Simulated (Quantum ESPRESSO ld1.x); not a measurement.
Values are calculated unless marked as measured or tabulated.
All-electron atom: At V in [Hg] 6p1. Level of theory: Dirac Kohn-Sham, LDA (Slater exchange, VWN5 correlation), spin-unpolarised, spherical densities, point nucleus; open shells fill j = l - 1/2 first (ld1.x of Quantum ESPRESSO 7.5).

Normalised radial functions P(r) = r R(r) (large component), r in bohr:

r           5s1/2
0.001767   0.1586
0.002057   0.1732
0.002414   0.1889
0.00281    0.2036
0.003297   0.2185
0.003839   0.2313
0.004505   0.2423
0.005286   0.2495
0.006154   0.2514
0.007222   0.2464
0.008407   0.2332
0.009866   0.2084
0.01149    0.1727
0.01348    0.1209
0.01569    0.0578
0.01841   -0.0222
0.02144   -0.1078
0.02516   -0.2016
0.02929   -0.2848
0.03437   -0.3526
0.04033   -0.3837
0.04695   -0.3640
0.0551    -0.2795
0.06414   -0.1369
0.07527    0.0649
0.08763    0.2738
0.1028     0.4592
0.1197     0.5445
0.1405     0.4861
0.1635     0.2729
0.1919    -0.0797
0.2252    -0.4623
0.2622    -0.7238
0.3077    -0.7668
0.3582    -0.5345
0.4204    -0.0489
0.4894     0.5119
0.5743     1.0292
0.6685     1.3159
0.7845     1.3457
0.9133     1.1569
1.072      0.8392
1.248      0.5326
1.464      0.2808
1.718      0.1239
2          0.0475
2.347      0.0139
2.733      0.0034
3.207      0.0006
3.734      0.0001
4.381      0.0000
5.101      0.0000
5.986      0.0000
6.968      0.0000
8.177      0.0000
9.52       0.0000
11.17      0.0000

5s1/2: eigenvalue -227.82 eV, 4 radial nodes at r = 0.0177, 0.0717, 0.186, 0.426 bohr, <r> = 0.788 bohr, 90 % of the charge inside 1.12 bohr.

Run time: the calculation behind this needed 0.96 s on one thread of Intel Xeon at 2.6 GHz. The host was shared with other jobs, which can slow a run.
